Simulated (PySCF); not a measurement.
The multiplicity was assumed; other spin states weren't computed. The geometry has D3h symmetry (within 0.05 Å) and had no frequency check at the DFT level, so a distortion to lower symmetry isn't ruled out.

Delta-SCF ions had no search for a lower state. Excitations are Tamm–Dancoff values on a coarser integration grid. The basis has no diffuse functions, so Rydberg states are missing or too high.

Z-matrix (Å, degrees):
```
Zn
O 1 1.8126
O 1 1.8126 2 145.64
Zn 3 1.8126 1 94.36 2 0.00
O 4 1.8126 3 145.63 1 0.00
Zn 5 1.8126 4 94.37 3 0.00
```
Charge 0, multiplicity 1.

### Question
Give the vertical ionisation energy (Delta-SCF), LUMO, dipole moment, total energy, HOMO, T1 excitation (TDA), S1 excitation (TDA) and S1–T1 gap (TDA) at the level PySCF with CAM-B3LYP-D3(BJ)/def2-SVP // PBE0-D3(BJ)/def2-SVP.

### Answer

```json
{
 "vertical ionisation energy (Delta-SCF)": "9.42 eV",
 "LUMO": "-1.36 eV",
 "dipole_moment": "0.000 e·Å",
 "total_energy": "-151382.56 eV",
 "HOMO": "-8.54 eV",
 "T1 excitation (TDA)": "3.44 eV",
 "S1 excitation (TDA)": "3.74 eV",
 "S1–T1 gap (TDA)": "0.30 eV"
}
```
